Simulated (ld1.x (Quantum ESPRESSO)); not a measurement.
## Building the RRKJ potential for Lr (PBE, non-relativistic).

| Item | Value |
| --- | --- |
| Element | Lr (Z = 103) |
| Generator | ld1.x (Quantum ESPRESSO) 7.5 |
| Type | norm-conserving RRKJ (Kleinman–Bylander form) |
| Functional | PBE |
| Relativity | non-relativistic |
| Frozen core | [Xe] 4f14 5d10 |
| Valence charge | 25 |
| Reference configuration | 5f14 6s2 6p6 6d0 7s1.5 7p0 (charge +1.5) |
| Partial waves | 6s (bound): rc 1.75 bohr; 6p (bound): rc 2.65 bohr; 5f (bound): rc 1.45 bohr; 6d (bound, empty): rc 3.40 bohr |
| Local potential | the d channel |
| Core correction | a·sin(br)/r model core, default radius (core density twice the valence density) |
| rho0 | 0.005 |

Occupied shells without a wave of their own: 7s. They enter only through the test configuration that unscreens the potential, and ld1.x also counts them in the model core charge.

Question: Is a potential produced?

Answer: No. ld1.x (Quantum ESPRESSO) 7.5 stopped with "run_pseudo: Errors in PS-KS equation": the pseudo-atom solver did not find the valence states with the expected number of nodes, which is the usual sign of a ghost state. Before that it printed "Warning: n=2, l=0 expected 1 nodes, found 2".

Time and hardware: the calculation behind this lasted 0.47 s of wall time on one thread (processor not recorded).
